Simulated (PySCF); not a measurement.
Bonds: Ni1-C2 2.032 Å, Ni1-C6 1.763 Å, Ni1-C8 1.762 Å, Ni1-C10 1.762 Å, C6-O7 1.159 Å, C8-O9 1.159 Å, C10-O11 1.159 Å. C2 carries H3, H4, H5.

Total charge -1.

Geometry: PBE0-D3(BJ)/def2-SVP; GIAO absolute shieldings from PySCF 2.14.0 with density-fitted response routines, gas phase, non-relativistic, averaged over equivalent atoms.

At B3LYP/pcSseg-1 (pcSseg-2 on Ni) (207 basis functions, 33 s wall time on 1 thread of an Arm Neoverse V2, shared host):
| atoms | σ (ppm) |
| --- | --- |
| Ni1 | -1958.3 |
| C6/C8/C10 | -49.8 |
| C2 | 196.6 |
| H3/H4/H5 | 32.09 |
| O7/O9/O11 | -71.9 |

**Question.** Predict the values at PBE0/pcSseg-1 (pcSseg-2 on Ni) on the same geometry.

**Answer.** 
```csv
atoms,σ at PBE0/pcSseg-1 (pcSseg-2 on Ni),change
Ni1,-1984.7,-26.4
C6/C8/C10,-44.7,+5.1
C2,203.0,+6.4
H3/H4/H5,32.03,-0.06
O7/O9/O11,-70.1,+1.8
```

The largest change is at Ni1 (Ni bonded to 4 C). Cost: 207 basis functions, 42 s wall time on 1 thread of an Arm Neoverse V2, shared host.
